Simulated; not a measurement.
Species: C$_{5}$H$_{9}$, charge 0, multiplicity 2. It need not be the lowest isomer of its formula. SMILES: [CH2]/C=C\CC
Structure (B3LYP-D3(BJ)/def2-TZVP minimum search):
```
C
H 1 1.0849
C 1 1.3860 2 117.65
C 3 1.3788 1 126.97 2 -178.29
H 4 1.0806 3 120.78 1 179.98
H 4 1.0813 5 116.99 3 179.93
H 3 1.0863 4 116.80 5 0.20
C 1 1.4922 2 116.37 3 -177.47
H 8 1.0911 1 110.72 2 -165.47
H 8 1.0953 9 106.44 1 -118.47
C 8 1.5371 9 109.38 10 -117.22
H 11 1.0910 8 110.65 9 -61.72
H 11 1.0918 12 107.79 8 121.55
H 11 1.0919 12 108.36 13 116.66
```
Charge 0, spin multiplicity 2.

Wanted: atomisation energy (electronic, to ground-state atoms), in eV. Cores are frozen in the correlated levels unless marked. UHF or UKS for open shells. Spin-orbit coupling is left out. No relativistic terms. The coupled-cluster limit lacks core correlation, which all-electron functionals hold. CBS(X,Y): correlation extrapolated as X^-3; Hartree-Fock from the larger set.

The UHF reference is spin-contaminated (<S^2> 0.20 over the pure value in the largest basis). 

```tsv
level	program	atomisation energy (eV)
PBE-D3(BJ)/def2-TZVPD	unnamed code + dftd3	60.22
revPBE-D3(BJ)/def2-TZVPD	unnamed code + dftd3	58.78
B97M-V/def2-TZVPD	unnamed code	(withheld)
PBE0/def2-SVP	unnamed code	(withheld)
PBE0-D4/def2-TZVPD	unnamed code + dftd4	59.44
r2SCAN0-D4/def2-TZVPD	unnamed code + dftd4	58.63
r2SCAN0/def2-TZVPD	unnamed code	58.55
CAM-B3LYP-D4/def2-TZVPD	unnamed code + dftd4	59.16
LC-wPBE-D4/def2-TZVPD	unnamed code + dftd4	59.12
B2GP-PLYP-D3(BJ)/def2-TZVPD	unnamed code + dftd3	58.18
B2GP-PLYP/def2-TZVPD	unnamed code	58.04
CCSD/cc-pVQZ	unnamed code	57.45
CCSD(T)/CBS(cc-pVTZ,cc-pVQZ)	unnamed code	(withheld)
```

Some entries are withheld; supply them.


- B97M-V/def2-TZVPD, atomisation energy (eV): 58.98
- PBE0/def2-SVP, atomisation energy (eV): 59.82
- CCSD(T)/CBS(cc-pVTZ,cc-pVQZ), atomisation energy (eV): 58.69
